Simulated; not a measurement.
Pb V, configuration [Kr] 4d10 4f14 5s2 5p5 5d10 6d1 (not the ground configuration). All-electron calculation, Dirac Kohn-Sham, LDA (Slater exchange, Perdew-Zunger correlation), spin-unpolarised, spherical densities, point nucleus; open shells fill j = l - 1/2 first. Program: a radial shooting solver on a logarithmic mesh with Libxc functionals.

X-ray form factor f0, the Fourier transform of the density (f0(0) = 78):

sin(theta)/lambda (1/angstrom)  f0 (electrons)
0.05                                    77.237
0.1                                     75.179
0.15                                    72.298
0.2                                     68.977
0.25                                    65.436
0.3                                     61.827
0.4                                     54.920
0.5                                     48.952
0.6                                     44.012
0.8                                     36.305
1                                       30.258
1.25                                    24.309
1.5                                     20.053
2                                       15.330

The run behind this took 0.42 s of wall time on one thread (processor not recorded).
